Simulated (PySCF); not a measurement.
The same groups moved round the core (propene cyano+silyl). Isolated molecules, 0 K electronic values unless said otherwise. One relaxed conformer stands for each flexible species; it need not be the lowest. Strings in code marks are SMILES. All members: neutral, multiplicity 1. Level: PBE-D3(BJ)/def2-TZVP // B3LYP-D3(BJ)/def2-TZVP (PySCF). Delta-SCF ions had no search for a lower state.  The removal energy is E(N − 1 electrons) − E(N electrons) at the parent's geometry; ε(HOMO) is measured against the vacuum level.

| species | −ε(HOMO) (eV) | vertical ionisation energy (Delta-SCF) (eV) |
|---|---|---|
| `N#C/C=C\C[SiH3]` (C–C–C–Si torsion 98°) | 6.64 | withheld |
| `N#C/C=C/C[SiH3]` (C–C–C–Si torsion 103°) | 6.64 | 9.43 |
| `C=C(C#N)C[SiH3]` (C–C–C–Si torsion 102°) | 6.79 | 9.60 |
| `C/C=C(\[SiH3])C#N` | 6.83 | 9.64 |
| `C/C=C(/[SiH3])C#N` | 6.90 | 9.68 |
| `C/C([SiH3])=C/C#N` | 6.92 | 9.73 |
| `C/C(C#N)=C/[SiH3]` | 6.96 | 9.72 |
| `N#CC/C=C/[SiH3]` (C–C–C–C torsion 125°) | 7.17 | 9.93 |

Fit vertical ionisation energy (Delta-SCF) = a + b·x to the 7 complete rows by least squares, with x = −ε(HOMO) in eV. Give a, b and the rms residual, and predict the withheld value.

Means of the 7 rows: x̄ = 6.8871, ȳ = 9.6757 eV. Σ(x − x̄)² = 0.16034 and Σ(x − x̄)(y − ȳ) = 0.14711, so b = 0.917 and a = ȳ − b·x̄ = 3.360 eV. The rms residual is 0.017 eV. At x = 6.64 the line gives 9.45 eV. The run for `N#C/C=C\C[SiH3]` (C–C–C–Si torsion 98°) gave 9.45 eV, so the line is off by 0.00 eV, within twice the rms residual.

Codes: PySCF.
